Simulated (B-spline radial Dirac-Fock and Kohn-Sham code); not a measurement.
Scattering functions of Lr⁴¹⁺

System: the Lr⁴¹⁺ ion, [Kr] 4d10 4f14 5s2.

The run's input, task.json:

```json
{"items": [{
  "Z": 103,
  "q": 41,
  "cfg": [[1, 0, 2], [2, 0, 2], [2, 1, 6], [3, 0, 2], [3, 1, 6], [3, 2, 10], [4, 0, 2], [4, 1, 6], [4, 2, 10], [4, 3, 14], [5, 0, 2]],
  "A": 266,
  "rrms": 5.9465,
  "do": ["scatter"],
  "s": [0.0, 0.05, 0.1, 0.15, 0.2, 0.25, 0.3, 0.35, 0.4, 0.45, 0.5, 0.6, 0.7, 0.8, 0.9, 1.0, 1.1, 1.2, 1.4, 1.6, 1.8, 2.0, 2.5, 3.0, 3.5, 4.0, 5.0, 6.0],
  "pz": [0, 0.1, 0.14, 0.21, 0.3, 0.44, 0.63, 0.92, 1.3, 1.9, 2.8, 4.0, 5.8, 8.4, 12.0, 18.0, 25.0, 37.0, 53.0, 77.0, 110.0],
  "hv_scatter": [2000, 5000, 10000, 17479.3, 30000, 50000, 500000, 1000000]
}]}
```

Launch: `python xray_run.py task.json out`

Calculated with a radial B-spline solver, using configuration-average Dirac-Fock orbitals. f₀ is the Fourier transform of the spherical electron density, S the Waller-Hartree incoherent function, and s = sin θ/λ.

```
s (Å⁻¹)      f₀       S
      0  62.000   0.000
   0.05  61.930   0.060
    0.1  61.719   0.237
   0.15  61.372   0.527
    0.2  60.890   0.923
   0.25  60.279   1.416
    0.3  59.546   1.994
   0.35  58.699   2.646
    0.4  57.744   3.360
   0.45  56.693   4.122
    0.5  55.555   4.922
    0.6  53.058   6.597
    0.7  50.341   8.320
    0.8  47.486  10.049
    0.9  44.574  11.762
      1  41.674  13.449
    1.1  38.846  15.101
    1.2  36.135  16.712
    1.4  31.195  19.781
    1.6  27.008  22.609
    1.8  23.592  25.191
      2  20.882  27.563
    2.5  16.458  32.881
      3  13.974  37.506
    3.5  12.204  41.319
      4  10.637  44.301
      5   7.950  48.496
      6   6.186  51.402
```

f₀ starts at the number of electrons, 62, and has fallen to half at s ≈ 1.41 Å⁻¹. The sum of ⟨r²⟩ over the electrons is 3.820 bohr².
